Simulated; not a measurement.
A further run on InCl2(CCH) (C₂HCl₂In).

```yaml
crystal:
  periodic: [false, false, false]
  atoms:
    - {symbol: In, position_ang: [0.600417, 1.038353, -0.008087]}
    - {symbol: Cl, position_ang: [2.929392, 1.140926, 0.013096]}
    - {symbol: Cl, position_ang: [-0.454987, 3.116473, -0.052916]}
    - {symbol: C, position_ang: [-0.440074, -0.748067, 0.009818]}
    - {symbol: C, position_ang: [-1.047770, -1.807741, 0.015392]}
    - {symbol: H, position_ang: [-1.586978, -2.739943, 0.022697]}
basis:
  gaussian: {orbitals: def2-mTZVPP}
hamiltonian: {xc: {name: BHLYP}}
```

```sh
$ dft run in.yaml --threads 4 --pin off --events-out ev --progress --plain --max-ram 3916MiB
```

Shortened log:

```
Functional definition: BHLYP
1317 factors; integrals over basis functions are off by at most 8.1e-4 eV
mean field evaluation 1: about -32303.5415 eV, gradient 4.3e1 eV
mean field evaluation 2: about -32304.1323 eV, gradient 4.0e1 eV
mean field evaluation 4: about -32308.1057 eV, gradient 1.3e0 eV
mean field evaluation 8: about -32308.1132 eV, gradient 1.5e-2 eV
mean field evaluation 16: about -32308.1132 eV, gradient 3.2e-5 eV
mean field -32308.11316687 eV, -1187.3012596570 hartree, gradient 3.2e-5 eV, S^2 0.000000; 0 other end points of the search recorded, 0 dependent functions left out
reference -32308.11336110 eV, -1187.3012667945 hartree; 34, 34 occupied and 99, 99 virtual orbitals, 1317 factors
Total energy: -32308.11336110 eV, -1187.3012667945 hartree
```

Run time 1.6 s (4 threads of Arm Neoverse V2 on a shared host).

In the def2 sets In takes a core potential; there is no spin–orbit coupling.
